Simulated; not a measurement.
The gradient vanishes at this geometry of Ge(CH3)4 (near-tetrahedral GeC4 skeleton).

```xyz
17

Ge     0.0022     0.0000    -0.0007
C     -0.0890     0.0000     1.9738
H     -1.1335     0.0000     2.3150
H      0.4082    -0.8907     2.3825
H      0.4082     0.8907     2.3825
C      1.8996     0.0000    -0.5815
H      2.5719     0.0000     0.2871
H      2.1207    -0.8898    -1.1865
H      2.1207     0.8898    -1.1865
C     -0.9061     1.6120    -0.6959
H     -0.8692     1.6316    -1.7940
H     -1.9599     1.6293    -0.3850
H     -0.4192     2.5218    -0.3180
C     -0.9061    -1.6120    -0.6959
H     -0.8692    -1.6316    -1.7940
H     -0.4192    -2.5218    -0.3180
H     -1.9599    -1.6293    -0.3850
```
Charge 0, spin multiplicity 1.

**Question.** Minimum or saddle, according to PBE/def2-TZVP, restricted?

**Answer.** First-order saddle, 120i cm⁻¹. Modes (cm⁻¹): 120i, 122, 131, 131, 163, 163, 179, 182, 182, 536, 578, 580, 580, 680, 694, 694, 797, 797, 811, 812, 812, 1211, 1211, 1212, 1226, 1406, 1408, 1408, 1415, 1416, 1419, 1419, 1423, 2976, 2976, 2977, 2981, 3060, 3061, 3061, 3061, 3061, 3062, 3065, 3065. The lowest imaginary mode moves mainly H7, H8, H9. Stepping along it and relaxing lowers the energy by 0.87 kcal/mol: the bonds are kept, in a shape that is tetrahedral (that point against this one: another conformation, C–Ge–C–H torsions 60° against 0/60°), and the point group is then Td (minimum).
